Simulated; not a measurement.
Results of a calculation; reference values are marked as such.
All-electron atom: Lr3+ in [Rn] 5f12 7p2 (not the ground configuration). Code: a radial shooting solver on a logarithmic mesh with Libxc functionals. Model: non-relativistic Kohn-Sham, r2SCAN, spin-polarised, spherical densities, point nucleus; open shells are filled with parallel spins first (spin-orbit coupling, left out, can overturn this in heavy ions); meta-GGA in the generalised Kohn-Sham scheme; relativity is left out, which matters for an element this heavy.

Normalised radial functions P(r) = r R(r), r in bohr:

```
   r/bohr * 6s up, o 5f up (the largest magnitude, 1.18, reaches the edge; | marks zero, & curves that meet)
 0.002374                             o *
 0.003806                             o *
 0.006151                             o  *
 0.009861                             o  *
  0.01581                             o*
  0.02555                           * o
  0.04096                        *    |o
  0.06619                            *|  o
   0.1061                             |      *o
   0.1701                            *|             o
   0.2749                     *       |        o
   0.4408                o            |         *
   0.7123  o                          | *
    1.142      *    o                 |
    1.831              *        o     |
    2.959                           *o|
    4.744                             &
    7.605                             &
```

6s up: eigenvalue -85.856 eV, 5 radial nodes at r = 0.0186, 0.0682, 0.166, 0.351, 0.738 bohr, <r> = 1.37 bohr, 90 % of the charge inside 1.93 bohr. 5f up: eigenvalue -69.787 eV, 1 radial node at r = 0.344 bohr, <r> = 0.875 bohr, 90 % of the charge inside 1.34 bohr.

Time and hardware: the calculation behind this took 0.26 s (wall time) on one thread (processor not recorded).
